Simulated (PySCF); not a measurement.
O2Ti, charge -1, doublet, geometry from GFN2-xTB (such geometries of metal compounds can be far from the true shape) (the multiplicity is a formal guess); M062X/6-31G*, IEF-PCM(tetrahydrofuran) run with PySCF.

The PySCF input:
```python
from pyscf import gto, scf, dft, solvent

mol = gto.Mole()
mol.atom = '''
    Ti    0.170028   -0.138999    0.171159
    O     0.907791    0.388235   -1.209307
    O    -1.375369   -0.005987    0.738619
'''
mol.basis = '6-31g*'
mol.charge = -1
mol.spin = 1
mol.verbose = 4
mol.build()

mf = dft.UKS(mol)
mf.xc = 'm062x'
mf = mf.PCM()
mf.with_solvent.method = 'IEF-PCM'
mf.with_solvent.eps = 7.4257
mf.with_solvent.r_probe = 0.5
mf.kernel()
```

Write the output that PySCF gives for this input, abridged.


```
PySCF version 2.14.0

[INPUT] verbose = 4
[INPUT] num. atoms = 3
[INPUT] num. electrons = 39
[INPUT] charge = -1
[INPUT] spin (= nelec alpha-beta = 2S) = 1
[INPUT] symmetry False subgroup None
[INPUT] Mole.unit = angstrom
[INPUT] Symbol           X                Y                Z      unit          X                Y                Z       unit  Magmom
[INPUT]  1 Ti     0.170028000000  -0.138999000000   0.171159000000 AA    0.321306353508  -0.262670041588   0.323443633754 Bohr   0.0
[INPUT]  2 O      0.907791000000   0.388235000000  -1.209307000000 AA    1.715476368345   0.733657821971  -2.285259030519 Bohr   0.0
[INPUT]  3 O     -1.375369000000  -0.005987000000   0.738619000000 AA   -2.599070730217  -0.011313790308   1.395787620400 Bohr   0.0

nuclear repulsion = 123.966665265102
number of shells = 24
number of NR pGTOs = 151
number of NR cGTOs = 62
basis = 6-31g*
ecp = {}

******** <class 'pyscf.solvent._attach_solvent.PCMUKS'> ********
method = PCMUKS
initial guess = minao
damping factor = 0
level_shift factor = 0
DIIS = <class 'pyscf.scf.diis.CDIIS'>
diis_start_cycle = 1
diis_space = 8
diis_damp = 0
SCF conv_tol = 1e-09
SCF conv_tol_grad = None
SCF max_cycles = 50
direct_scf = True
direct_scf_tol = 1e-13
number electrons alpha = 20  beta = 19
XC library pyscf.dft.libxc version 7.1.2
    S. Lehtola, C. Steigemann, M. J. T. Oliveira, and M. A. L. Marques,  SoftwareX 7, 1–5 (2018)
XC functionals = m062x
    Y. Zhao and D. G. Truhlar,  Theor. Chem. Acc. 120, 215 (2008)
    Y. Zhao and D. G. Truhlar,  Theor. Chem. Acc. 120, 215 (2008)
radial grids:
    Treutler-Ahlrichs [JCP 102, 346 (1995); DOI:10.1063/1.469408] (M4) radial grids

becke partition: Becke, JCP 88, 2547 (1988); DOI:10.1063/1.454033
pruning grids: <function nwchem_prune>
grids dens level: 3
symmetrized grids: False
atomic radii adjust function: <function treutler_atomic_radii_adjust>
small_rho_cutoff = 0
******** <class 'pyscf.solvent.pcm.PCM'> (In testing) ********

WARN: PCM is an experimental feature. It is still in testing.
Features and APIs may be changed in the future.

lebedev_order = 29 (302 grids per sphere)
eps = 7.4257
frozen = False
Set gradient conv threshold to 3.16228e-05
tot grids = 49072
PCM E_diel = -0.000260190792107818
Solvent Energy = -0.000260190792107818
init E= -999.396225095174

PCM E_diel = -0.0969051482352684
Solvent Energy = -0.0969051482352684
cycle= 1 E= -999.25097706691  delta_E= 0.145  |g|= 1.16  |ddm|= 1.49

PCM E_diel = -0.470392701610428
Solvent Energy = -0.470392701610428
cycle= 2 E= -987.021156258945  delta_E= 12.2  |g|= 5.36  |ddm|= 3.02
PCM E_diel = -0.0698075927320166
Solvent Energy = -0.0698075927320166
cycle= 3 E= -999.760037991664  delta_E= -12.7  |g|= 0.499  |ddm|= 2.66
PCM E_diel = -0.072543406614907
Solvent Energy = -0.072543406614907
cycle= 4 E= -999.848568727322  delta_E= -0.0885  |g|= 0.124  |ddm|= 0.444
PCM E_diel = -0.0722183359259084
Solvent Energy = -0.0722183359259084
cycle= 5 E= -999.856271297864  delta_E= -0.0077  |g|= 0.0409  |ddm|= 0.117
PCM E_diel = -0.0721220068366608
Solvent Energy = -0.0721220068366608
cycle= 6 E= -999.857231169074  delta_E= -0.00096  |g|= 0.0079  |ddm|= 0.0476
PCM E_diel = -0.0719760114210639
Solvent Energy = -0.0719760114210639
cycle= 7 E= -999.857332416617  delta_E= -0.000101  |g|= 0.00349  |ddm|= 0.0185
PCM E_diel = -0.071858883117602
Solvent Energy = -0.071858883117602
cycle= 8 E= -999.857379436658  delta_E= -4.7e-05  |g|= 0.00284  |ddm|= 0.0162
PCM E_diel = -0.0718087779297479
Solvent Energy = -0.0718087779297479
cycle= 9 E= -999.857394700285  delta_E= -1.53e-05  |g|= 0.00162  |ddm|= 0.00762
PCM E_diel = -0.0717537438035267
Solvent Energy = -0.0717537438035267
cycle= 10 E= -999.857405125736  delta_E= -1.04e-05  |g|= 0.000479  |ddm|= 0.00937
PCM E_diel = -0.071748052825663
Solvent Energy = -0.071748052825663
cycle= 11 E= -999.857406924963  delta_E= -1.8e-06  |g|= 0.000163  |ddm|= 0.00401
PCM E_diel = -0.0717493839858856
Solvent Energy = -0.0717493839858856
cycle= 12 E= -999.857407096459  delta_E= -1.71e-07  |g|= 4.94e-05  |ddm|= 0.00129
PCM E_diel = -0.0717491832647915
Solvent Energy = -0.0717491832647915
cycle= 13 E= -999.857407109904  delta_E= -1.34e-08  |g|= 1.84e-05  |ddm|= 0.000349
PCM E_diel = -0.0717487814876544
Solvent Energy = -0.0717487814876544
cycle= 14 E= -999.857407111165  delta_E= -1.26e-09  |g|= 6.64e-06  |ddm|= 0.000109
PCM E_diel = -0.0717488457537454
Solvent Energy = -0.0717488457537454
cycle= 15 E= -999.85740711126  delta_E= -9.57e-11  |g|= 3.29e-06  |ddm|= 1.99e-05
PCM E_diel = -0.071748798961158
Solvent Energy = -0.071748798961158
Extra cycle  E= -999.857407111269  delta_E= -8.87e-12  |g|= 4.74e-06  |ddm|= 7.09e-06
converged SCF energy = -999.857407111269  <S^2> = 0.75211825  2S+1 = 2.0021171
```
